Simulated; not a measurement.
Isolated molecules relaxed with PBE0-D4/def2-TZVP; ΔE leaves out vibrations. CCSD(T)/CBS adds triple-zeta CCSD(T) − MP2 to the extrapolated MP2 energy (def2 sets, frozen cores). Functionals use def2-TZVPP. B3LYP here is the variant with VWN-RPA as its local correlation; programs differ in this. Elements past krypton have def2 core potentials. For Sn outer-core shells are correlated without core-valence functions, which leaves a few kJ/mol of doubt a bond. One conformer a species, not always the lowest.

Reaction (formal exchange of groups at the Sn–O bond): `C[O][Sn]([OH])([F])[Cl]` + ethanol → `[OH][Sn]([OH])([F])[Cl]` + `CCOC`

`C[O][Sn]([OH])([F])[Cl]`:

```xyz
10

C     0.762    1.538   -0.417
O    -0.202    0.797    0.312
Sn   -0.376   -1.115    0.104
O    -1.748   -1.730    1.309
F     1.287   -1.915    0.566
Cl   -0.803   -1.770   -2.044
H     0.641    2.587   -0.138
H     1.784    1.230   -0.173
H     0.615    1.451   -1.499
H    -1.960   -1.074    1.980
```

`CCO`:

```xyz
9

C    -0.435    0.179    0.783
C     0.172    0.252   -0.601
O     1.191   -0.705   -0.806
H    -1.183    0.964    0.921
H     0.336    0.295    1.547
H    -0.933   -0.783    0.944
H     0.649    1.223   -0.755
H    -0.613    0.155   -1.365
H     0.815   -1.579   -0.669
```

`[OH][Sn]([OH])([F])[Cl]`:

Cartesian coordinates in Å:
```
O -1.435 -0.192 -0.780
Sn 0.361 -0.116 -0.064
O 0.533 1.467 1.021
F 0.581 -1.687 0.987
Cl 2.022 -0.138 -1.626
H -1.749 -1.091 -0.914
H -0.313 1.757 1.375
```

`CCOC`:

```xyz
12

C     0.130    0.027   -1.790
C     0.351    0.272   -0.320
O    -0.594   -0.466    0.412
C    -0.454   -0.291    1.792
H    -0.875    0.337   -2.084
H     0.242   -1.034   -2.023
H     0.854    0.590   -2.383
H     0.252    1.344   -0.087
H     1.370   -0.028   -0.026
H    -1.220   -0.893    2.283
H     0.535   -0.619    2.144
H    -0.590    0.761    2.083
```

(1) Is it downhill or uphill in electronic energy at CCSD(T)/CBS, and by how much? (An estimate is asked.)

(2) What do these levels give: PBE0-D4, B3LYP-D4, B2PLYP, MP2/def2-TZVPP, CCSD/def2-TZVPP, SCS-MP2/def2-QZVPP? (An estimate is asked.)

Largest T1 diagnostic among the species: 0.014.

Results:

(1) Computed: Downhill: ΔE = -0.20 eV.

(2) The program gave: PBE0-D4 -0.21, B3LYP-D4 -0.20, B2PLYP -0.22, MP2/def2-TZVPP -0.23, CCSD/def2-TZVPP -0.21, SCS-MP2/def2-QZVPP -0.21 eV.

Wall times of runs on species here (7 to 12 atoms): PBE0-D4/def2-TZVPP single point (4 runs), 1.7 to 4.3 s each on 2 to 4 threads, plus one NVIDIA H100 GPU for one of the runs; MP2/def2-QZVPP single point (4 runs), 4.8 to 48 s each on 2 to 4 threads, plus one NVIDIA H100 GPU for one of the runs; PBE0-D4/def2-TZVP relaxation (4 runs), 14 to 61 s each on 2 to 4 threads, plus one NVIDIA H100 GPU for one of the runs; PBE0-D4/def2-TZVP vibrational analysis (3 runs), 63 s to 5.2 min each on 2 to 4 threads. They ran on AMD EPYC 7R13 or Arm Neoverse V2 (where recorded). Some hosts and some GPUs were shared with other jobs. The program was a development build.
